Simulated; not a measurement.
Family: H-ended zinc-blende BN [110] rods of face-fused cages. Gas-phase values, no solvent. Each species was relaxed from one start; no search for lower structures was made at this level.

All values below come from PBE-D3(BJ)/def2-SVP. All candidates: neutral, multiplicity 1.

```json
{
  "HOMO–LUMO gap": "0.00 eV",
  "LUMO": "-3.21 eV",
  "dipole_moment": "56.56 D"
}
```

### Question
Which member has these values?
(A) B23N23H52 rod of 10 cages
(B) B11N11H28 rod of 4 cages
(C) B15N15H36 rod of 6 cages
(D) B7N7H20 rod of 2 cages

### Answer
A, B23N23H52 rod of 10 cages. The others give B15N15H36 rod of 6 cages: 0.89 eV, -2.64 eV, 35.95 D; B11N11H28 rod of 4 cages: 1.99 eV, -2.04 eV, 24.48 D; B7N7H20 rod of 2 cages: 3.69 eV, -1.15 eV, 13.34 D

All four are closed-shell solutions (⟨S²⟩ = 0). The gap shrinks as these polar rods lengthen, and in A the HOMO and LUMO meet, so a closed shell is doubtful there and an open-shell state may lie lower. PBE underestimates gaps: the 0.00 eV belongs to this PBE solution and does not show that the real rod is gapless.
